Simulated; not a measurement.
Gas-phase electronic energies from the program, PBE0-D4/def2-TZVP geometries. CBS: MP2 limit from def2 TZ/QZ plus the TZ coupled-cluster correction, frozen cores. This one scheme is used for every species. Functionals use def2-TZVPP. B3LYP here is the variant with VWN-RPA as its local correlation; programs differ in this. Each species was taken in one conformer, which may not be the lowest.

`CO[Si]N` + `CNC` → `CN(C)[Si]N` + CH₃OH  (ligand exchange at the Si–O bond)

```tsv
level	ΔE (kJ/mol)
PBE-D4	33.6
revPBE-D4	29.9
B3LYP-D4	39.1
r2SCANh	40.7
```

Question: What does CCSD(T)/CBS give? (Best estimate.)

Answer: the program gave: +37.5 kJ/mol. The listed levels differ from it by -3.9, -7.6, 1.6, 3.2 kJ/mol.

Largest T1 diagnostic among the species: 0.013.

In def2-TZVPP, CCSD(T) changes the Hartree–Fock value by −18.6 kJ/mol (the triples alone add −3.1 kJ/mol) and MP2 changes it by −21.2 kJ/mol. Leaving LDA and LC-ωPBE aside and taking each functional with its dispersion term where it has one, the values, not all of them listed here, spread over 13.6 kJ/mol, from revPBE-D4 to B2PLYP. LDA lies −7.1 kJ/mol from PBE without D4.

CCSD(T)/CBS has its own doubt, a few kJ/mol and more with outer-core shells, so smaller differences from it don't rank the levels.

Wall times of runs on species here (6 to 13 atoms): revPBE-D4/def2-TZVPP single point (4 runs), 1 to 2.6 s each; PBE0-D4/def2-TZVP vibrational analysis (4 runs), 29 s to 3.4 min each. They ran on 2 to 4 threads of Arm Neoverse V1 or Arm Neoverse V2 (where recorded). Some hosts were shared with other jobs. The program was a development build.
